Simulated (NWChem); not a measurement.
|  | SMILES | formula | geometry optimised at |
|---|---|---|---|
| A | NC[SiH3] | CH7NSi | PBE0/def2-SVP |
| B | [Cl][Sn][I] | SnICl, singlet | PBE0/def2-SVP |
| C | [OH][MoH4][OH] | MoH6O2 | PBE0/def2-SVP |
| D | C/C=C\C | C4H8 | B3LYP/6-31G* (spherical d) |

Rank by dipole moment, lowest first, as NWChem gives it at PBE/def2-SVP; def2 core potentials past Kr. Flexible species stand in one conformer each, which need not be the lowest.

D (0.25 D), C (1.17 D), A (1.74 D), B (2.70 D)
